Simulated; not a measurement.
The dubnium ion Db7+, 98 electrons, occupied as [Rn] 5f12 (the NIST ground configuration). Calculated with a radial shooting solver on a logarithmic mesh with Libxc functionals: Dirac Kohn-Sham, LDA (Slater exchange, VWN5 correlation), spin-unpolarised, spherical densities, point nucleus; open shells fill j = l - 1/2 first.

Normalised radial functions P(r) = r R(r) (large component), r in bohr:

```
   r/bohr * 5d5/2 (the largest magnitude, 1.43, reaches the edge; | marks zero)
0.0004774                             *
0.0006368                             *
0.0008493                             *
 0.001133                             *
 0.001511                             *
 0.002015                             *
 0.002688                             *
 0.003585                             *
 0.004819                             *
 0.006428                             *
 0.008573                             *
  0.01143                             *
  0.01525                             |*
  0.02034                             | *
  0.02713                             |  *
  0.03618                             |     *
  0.04826                             |        *
  0.06437                             |          *
  0.08585                             |          *
   0.1145                             |    *
   0.1527                        *    |
   0.2037              *              |
   0.2717                *            |
   0.3624                             | *
   0.4872                             |                    *
   0.6498                             |                          *
   0.8667                             |                   *
    1.156                             |        *
    1.542                             |  *
    2.056                             *
    2.743                             *
    3.658                             *
```

5d5/2: eigenvalue -269.76 eV, 2 radial nodes at r = 0.133, 0.352 bohr, <r> = 0.682 bohr, 90 % of the charge inside 0.987 bohr.

Timing: the run behind this took 0.23 s of wall time on one thread (processor not recorded).
